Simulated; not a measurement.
`N=CB[SiH3]` + `CC[BH][AlH2]` → `CCBB[SiH3]` + `N=[CH][AlH2]`  (redistribution)

Computed with an electronic-structure code on PBE0-D4/def2-TZVP structures; ΔE is electronic, products minus reactants. CBS: MP2 limit from def2 TZ/QZ plus the TZ coupled-cluster correction, frozen cores. DFT in def2-TZVPP. B3LYP here is the variant with VWN-RPA as its local correlation; programs differ in this. Each species was taken in one conformer, which may not be the lowest.

Q: Is it downhill or uphill in electronic energy at CCSD(T)/CBS, and by how much? (Estimate.)

A: the program gave: Downhill: ΔE = -27.5 kJ/mol.

Q: What do these levels give: PBE-D4, r2SCAN-D4, PBE0-D4, B3LYP-D4, ωB97M-V, B2PLYP, PBE, SCS-MP2/def2-TZVPP, CCSD(T)/def2-TZVPP, HF/def2-QZVPP, MP2/def2-QZVPP, MP2/CBS(def2)? (Estimate.)

A: the program gave: PBE-D4 -28.2, r2SCAN-D4 -31.5, PBE0-D4 -26.5, B3LYP-D4 -29.7, ωB97M-V -31.2, B2PLYP -29.7, PBE -28.5, SCS-MP2/def2-TZVPP -26.5, CCSD(T)/def2-TZVPP -26.2, HF/def2-QZVPP -23.4, MP2/def2-QZVPP -29.4, MP2/CBS(def2) -29.8 kJ/mol.

Largest T1 diagnostic among the species: 0.013.

In def2-TZVPP, CCSD(T) changes the Hartree–Fock value by −3.1 kJ/mol (the triples alone add −0.5 kJ/mol) and MP2 changes it by −5.5 kJ/mol.

Wall times of runs on species here (7 to 15 atoms): PBE-D4/def2-TZVPP single point (4 runs), 1.4 to 6 s each; CCSD(T)/def2-TZVPP single point (4 runs), 11 s to 12 min each. They ran on 2 to 4 threads of various Arm Neoverse processors. The hosts were shared with other jobs. The program was a development build.
